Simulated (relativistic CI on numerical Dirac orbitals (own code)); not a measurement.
**Lv18+: q coefficients and field-shift factors**

Method of calculation: Dirac-Coulomb-Breit CI, separate exchange-only KLI orbitals for each configuration, derivatives by finite differences, unscaled Slater integrals, QED left out (own radial code, finite nucleus).

CI space (outside the closed core [Xe] 4f14 5d10): 5f12 6s2 6p6, 5f14 6s2 6p4, 5f14 6p6, 5f13 6s2 6p5, 5f13 6s 6p6, 5f14 6s 6p5, 5f13 6s2 6p4 6d, 5f13 6s 6p5 6d. Levels of other configurations are missing.

With x = (α/α₀)² − 1 an excitation energy changes as ω = ω₀ + qx; K = 2q/ω₀ is the relative enhancement. Terms are leading LS components, so labels can repeat. The field-shift factor is F = δν/δ⟨r²⟩ for the transition from the lowest level.

Lowest level 5f14 6s2 6p4 3P_2.

```tsv
Level	ω₀ (cm⁻¹)	q (cm⁻¹)	K	F (GHz/fm²)
5f14 6s2 6p4 1S_0	33105	5164	0.312	-33.1
5f13 6s2 6p5 3F_4	524765	-323100	-1.23	317
5f13 6s2 6p5 1F_3	526040	-323800	-1.23	314
5f13 6s2 6p5 3G_5	531013	-325700	-1.23	319
5f13 6s2 6p5 1D_2	547346	-285400	-1.04	234
5f13 6s2 6p5 3F_3	590550	-266500	-0.903	372
5f13 6s2 6p5 3F_2	598467	-179900	-0.601	182
5f13 6s2 6p5 3G_4	609104	-265700	-0.873	374
5f13 6s2 6p5 3D_1	611784	242300	0.792	-84.8
5f14 6s2 6p4 3P_1	618494	738200	2.39	-2910
5f14 6s2 6p4 1D_2	636811	1.115e+06	3.5	-3070
5f14 6s 6p5 3P°_2	1020763	1.023e+06	2	-10800
5f13 6s2 6p4 6d 5D°_4	1031152	-297300	-0.577	586
5f13 6s2 6p4 6d 3D°_3	1034224	-299100	-0.578	594
5f13 6s2 6p4 6d 3H°_5	1044790	-298700	-0.572	591
5f13 6s2 6p4 6d 3H°_6	1047310	-296600	-0.566	595
5f13 6s2 6p4 6d 3G°_3	1047704	-292800	-0.559	582
5f13 6s2 6p4 6d 3G°_4	1047869	-292900	-0.559	586
5f13 6s2 6p4 6d 3D°_1	1049471	33530	0.0639	-1770
5f13 6s2 6p4 6d 3G°_5	1050092	-293600	-0.559	595
5f13 6s2 6p4 6d 3P°_0	1050686	-297500	-0.566	591
5f13 6s2 6p4 6d 3I°_7	1053527	-298900	-0.567	594
5f13 6s2 6p4 6d 3P°_2	1054017	-120700	-0.229	-773
```

At this charge transitions that keep the count of f electrons are usually good to a few per cent. Levels that differ in their count of f electrons can be misplaced by several ten thousand cm⁻¹, since the correlation energy of f electrons is missing or only estimated; rates across such gaps can be off by orders of magnitude.
